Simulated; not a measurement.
Calculated with an electronic-structure code (gas phase, PBE0-D4/def2-TZVP geometries, no zero-point term in ΔE). CCSD(T)/CBS is the MP2 limit (def2-TZVPP, def2-QZVPP) plus CCSD(T) − MP2 in def2-TZVPP, frozen cores. Functionals use def2-TZVPP. B3LYP here is the variant with VWN-RPA as its local correlation; programs differ in this. For Ga outer-core shells are correlated without core-valence functions, which leaves a few kJ/mol of doubt a bond. Scalar relativity is left out up to krypton. Each species was taken in one conformer, which may not be the lowest.

Consider the redistribution: `B[CH2][Zn][GaH2]` + `CN([SiH3])[SiH3]` → `[SiH3][N]([SiH3])[GaH2]` + `B[CH2][Zn][CH3]`.

`B[CH2][Zn][GaH2]`:

```xyz
10

B    -2.058    0.023   -0.088
C    -1.137   -0.471   -1.156
Zn    0.521   -0.050   -0.067
Ga    2.654    0.381    1.053
H    -2.363    1.185   -0.027
H    -2.427   -0.706    0.795
H    -0.959    0.123   -2.056
H    -1.014   -1.544   -1.330
H     3.771    1.299    0.416
H     3.011   -0.240    2.460
```

`CN([SiH3])[SiH3]`:

Z-matrix (Å, degrees):
```
C
N 1 1.462
H 1 1.095 2 110.8
H 1 1.095 2 110.8 3 118.5
H 1 1.096 2 112.4 3 -120.7
Si 2 1.725 1 116.8 3 -153.2
Si 2 1.725 1 116.8 3 34.8
H 6 1.492 2 112.4 1 -64.1
H 6 1.483 2 108.6 1 175.1
H 6 1.490 2 109.5 1 54.5
H 7 1.483 2 108.6 1 -175.2
H 7 1.492 2 112.4 1 64.1
H 7 1.490 2 109.5 1 -54.5
```

`[SiH3][N]([SiH3])[GaH2]`:

Cartesian coordinates in Å:
```
Si 1.147 1.074 0.559
N -0.128 0.053 -0.026
Si 0.194 -1.632 -0.282
Ga -1.809 0.753 -0.373
H 0.628 2.454 0.739
H 1.670 0.576 1.862
H 2.288 1.106 -0.397
H -1.029 -2.292 -0.807
H 1.304 -1.819 -1.257
H 0.598 -2.298 0.987
H -1.985 2.280 -0.107
H -2.878 -0.255 -0.896
```

`B[CH2][Zn][CH3]`:

Cartesian coordinates in Å:
```
B -0.329 2.036 0.221
C -1.378 0.968 0.229
Zn -0.026 -0.485 -0.042
C 1.156 -2.000 -0.302
H 0.038 2.532 -0.811
H 0.244 2.345 1.233
H -1.853 0.669 1.167
H -2.035 0.835 -0.634
H 1.754 -2.179 0.595
H 1.838 -1.814 -1.135
H 0.590 -2.908 -0.521
```

Task: Is it downhill or uphill in electronic energy at CCSD(T)/CBS, and by how much? (Best estimate.)

Result: Computed: Downhill: ΔE = -96.3 kJ/mol.

Task: What do these levels give: PBE-D4, r2SCAN-D4, PBE0-D4, ωB97X-V, B3LYP, HF/def2-TZVPP? (Estimate.)

Result: Computed: PBE-D4 -82.2, r2SCAN-D4 -93.2, PBE0-D4 -80.6, ωB97X-V -86.4, B3LYP -77.0, HF/def2-TZVPP -68.2 kJ/mol.

Largest T1 diagnostic among the species: 0.014.

The D4 term adds −4.6 kJ/mol with B3LYP and −2.3 kJ/mol with PBE0; it sums over pairs of atoms, weighted by their polarisabilities, and B3LYP, whose exchange is more repulsive, gets the larger term. In def2-TZVPP, CCSD(T) changes the Hartree–Fock value by −29.7 kJ/mol (the triples alone add −4.8 kJ/mol) and MP2 by −42.9 kJ/mol.

Wall-clock times of runs on species here (10 to 13 atoms): PBE-D4/def2-TZVPP single point (4 runs), 2.5 to 2.8 s each; PBE0-D4/def2-TZVPP single point (4 runs), 2.3 to 3.8 s each; wB97X-V/def2-TZVPP single point (4 runs), 7 to 9.5 s each; PBE0-D4/def2-TZVP relaxation (4 runs), 17 to 73 s each; CCSD(T)/def2-TZVPP single point (2 runs), 1.7 to 2 min each; PBE0-D4/def2-TZVP vibrational analysis (3 runs), 2.3 to 2.6 min each. They ran on 4 threads of various Arm Neoverse and Intel Xeon processors. The hosts were shared, so the times are rough. The program was a development build.
